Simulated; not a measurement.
Cartesian coordinates (Å):
```xyz
40

Si     0.9154    -0.1072     0.2120
Si    -1.3482     2.1595     0.2652
Si    -3.6193    -0.0788     0.2748
Si    -1.3794    -2.3460     0.2091
Si     0.8463    -0.0675    -2.9762
Si    -1.3991     2.2022    -2.9199
Si    -3.6677    -0.0393    -2.9155
Si    -1.4286    -2.3097    -2.9749
O      0.0079     1.2512     0.5494
O     -0.0113    -1.4618     0.5096
O      1.3511    -0.0869    -1.3968
O     -2.7104     1.2708     0.6056
O     -1.3798     2.6521    -1.3217
O     -2.7294    -1.4483     0.5740
O     -4.1056    -0.0571    -1.3135
O     -1.4204    -2.8008    -1.3887
O     -0.0502     1.3000    -3.2710
O     -0.0665    -1.4177    -3.2997
O     -2.7689     1.3188    -3.2406
O     -2.7852    -1.3992    -3.2758
H     -1.3258     3.3559     1.1373
H     -4.8159    -0.0804     1.1460
H     -1.3703    -3.5623     1.0534
H      2.0315    -0.0653    -3.8636
H     -1.4014     3.4178    -3.7643
H     -4.8901    -0.0213    -3.7497
H     -1.4457    -3.5035    -3.8498
C      2.4177    -0.1348     1.2992
C      2.0794    -0.2310     2.7977
C      3.3038    -0.2862     3.7233
C      4.1623     0.9801     3.7135
H      3.0512    -0.9932     0.9840
H      3.0056     0.7812     1.0748
H      1.4427     0.6356     3.0844
H      1.4546    -1.1340     2.9668
H      2.9524    -0.4824     4.7595
H      3.9284    -1.1645     3.4450
H      5.0078     0.9021     4.4262
H      4.5969     1.1802     2.7123
H      3.5649     1.8715     3.9992
```
Charge 0, multiplicity 1.

**Question.** Estimate the dipole moment, LUMO, total energy, HOMO–LUMO gap and HOMO that PBE0-D3(BJ)/def2-SVP // PBE-D3(BJ)/def2-SVP returns for this input.

**Answer.** 
```yaml
dipole_moment: 1.29 D
LUMO: 0.53 eV
total_energy: -3378.3349 Ha
HOMO–LUMO gap: 9.24 eV
HOMO: -8.71 eV
```
